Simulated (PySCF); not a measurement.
Ranking problems on computed properties.

Species are written as SMILES; each is one conformer at its optimised geometry, gas phase, non-relativistic unless stated; the electronic structure was computed with PySCF and density fitting.

Dipoles, sizes and rotational constants follow the conformer. The torsions of the flexible species, by atom-mapped SMILES:
- `[OH:1][CH2:2][CH2:3][C@@H:4]1[CH:5][CH2:6]1`: O1–C2–C3–C4 63°, C2–C3–C4–C5 158°, H–O1–C2–C3 57°
- `[CH2:1]/[C:2](=[CH:3]\[F:4])[C:5]([Cl:6])=[C:7]=[O:8]`: C1–C2–C5–Cl6 180°
- `[CH2:1]=[C:2]1[C:3]([CH:4]=[O:5])[C@@H:6]1[NH:7][CH:8]=[O:9]`: C2–C3–C4–O5 -144°, C3–C6–N7–C8 168°, C6–N7–C8–O9 3°
- `[CH2:1][CH2:2][CH2:3][CH2:4][CH:5]=[O:6]`: C1–C2–C3–C4 64°, C2–C3–C4–C5 74°, C3–C4–C5–O6 3°

Problem. Rank by isotropic g value, highest first (unrestricted B3LYP/pcH-1, mean-field spin–orbit at GFN2-xTB geometries).
A. `C=C1[C](C=O)[C@@H]1NC=O` [radical]
B. `C=C1OC(Cl)=C[C]1F` [radical]
C. `OCC[C@@H]1[CH]C1` [radical]
D. `[CH2]/C(=C\F)C(Cl)=C=O` [radical]

Solution. A (2.00441), B (2.00368), D (2.00340), C (2.00269).

Problem. Rank by smallest rotational constant, highest first (GFN2-xTB).
A. `C=C1[C](C=O)[C@@H]1NC=O` [radical]
B. `OCC[C@@H]1[CH]C1` [radical]
C. `C=C1OC(Cl)=C[C]1F` [radical]
D. `[CH2]CCCC=O` [radical]

Solution. D (2.054 GHz), B (1.899 GHz), C (0.870 GHz), A (0.801 GHz).

Time and hardware: 5 timed runs behind this (inputs of 11 to 15 atoms) took 41 to 72 s of wall time each (median 43 s), on one thread of AMD EPYC 9R45 or Arm Neoverse V1. The hosts were shared with other jobs.
